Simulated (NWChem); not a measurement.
Species: BNH3F3; SMILES of its parts FB(F)F.N

```xyz
8

B      0.0000     0.0000     0.2408
F      0.9222    -0.9622     0.5540
F     -1.2944    -0.3175     0.5540
F      0.3722     1.2797     0.5540
N      0.0000     0.0000    -1.4747
H     -0.6310     0.7177    -1.8327
H     -0.3060    -0.9054    -1.8327
H      0.9371     0.1876    -1.8327
```
Atoms are numbered in this order, from 1.

Program: NWChem. Pople sets run with spherical d functions. The geometry was optimised at B3LYP/6-31G* (spherical d). Isotropic polarisability at PBE0/6-31+G*. A Cauchy series cut after its second term is a line in ω².

```
row      ω² (10⁻³ Ha²)  α (bohr³)
-------  -------------  ---------
static            0.00      24.83
1065 nm           1.83   withheld
589 nm            5.98      25.22
400 nm           12.97      25.71
```

Task: Fit a straight line of the last column on the one before it, predict the withheld value, and compare with the run.

Result: 
1. Means of the 3 shown rows: x = 6.317, y = 25.253. Slope Σ(x − x̄)(y − ȳ)/Σ(x − x̄)² = 5.724/84.28 = 0.06791; intercept 24.824.
2. The shown rows scatter about the line by 0.007 (root mean square); the largest residual is -0.01, at 589 nm.
3. At x = 1.83 (1065 nm; inside the shown range) the line gives 24.95.
4. The run gives 24.95, 0.00 from the line. The intercept estimates α(0), and the slope, 67.9 bohr³/Ha², the next Cauchy moment.
